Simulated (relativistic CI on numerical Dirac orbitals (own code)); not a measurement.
**Pa41+: q coefficients and field-shift factors**

Computed by Dirac-Coulomb-Breit CI, separate exchange-only KLI orbitals for each configuration, derivatives by finite differences, unscaled Slater integrals, QED left out (own radial code, finite nucleus).

Configuration list (outside the closed core [Ar] 3d10 4p6 4d10): 4s²4f⁴, 4s²4f³5s, 4s²4f³5p, 4s²4f²5s², 4s4f⁵, 4f⁴5s². Levels of other configurations are missing.

With x = (α/α₀)² − 1 an excitation energy changes as ω = ω₀ + qx; K = 2q/ω₀ is the relative enhancement. Terms are leading LS components, so labels can repeat. The field-shift factor is F = δν/δ⟨r²⟩ for the transition from the lowest level.

Lowest level 4s²4f⁴ ⁵I4.

```
     Level  ω₀ (cm⁻¹)  q (cm⁻¹)  F (GHz/fm²)
4s²4f⁴ ³F2    50148.9     -8341        0.329
4s²4f⁴ ⁵I5    77158.5     93800         8.86
4s²4f⁴ ⁵I4   109529.3     80850          8.5
4s²4f⁴ ⁵I6   112527.3    104300         10.5
4s²4f⁴ ⁵F1   117149.2     89570         9.28
4s²4f⁴ ³K7   124210.1     93700         9.92
4s²4f⁴ ³G3   129891.4     88670         9.52
4s²4f⁴ ³M8   131153.5     86790         9.57
4s²4f⁴ ⁵G2   133963.3     88080         9.54
4s²4f⁴ ⁵G3   139453.4     89660         9.76
4s²4f⁴ ³P0   143827.4      1900         3.06
4s²4f⁴ ³P2   146647.0     96830         10.5
4s²4f⁴ ³G5   163148.3     98250           11
4s²4f⁴ ⁵I6   184886.2    174300         17.3
4s²4f⁴ ⁵F4   187175.5    114700         12.7
4s²4f⁴ ⁵I7   201130.3    187000         18.7
4s²4f⁴ ³M8   212095.0    186100         18.9
4s²4f⁴ ⁵D1   212619.5     96780         11.8
4s²4f⁴ ⁵G4   216918.8    116200         13.4
4s²4f⁴ ³H4   222852.0    178400         18.4
4s²4f⁴ ⁵F2   227180.1    177700         18.4
4s²4f⁴ ⁵G5   227996.6    157100         16.9
4s²4f⁴ ³H6   229746.0    110700         13.4
```

At this charge energies of transitions that change n are usually good to better than 1 %, and those within a shell (Δn = 0) to a few per cent.

Q: Which transition from the lowest level has the largest |K|?

A: 4s²4f⁴ ⁵I5 at 77158.5 cm⁻¹, K = 2.43.
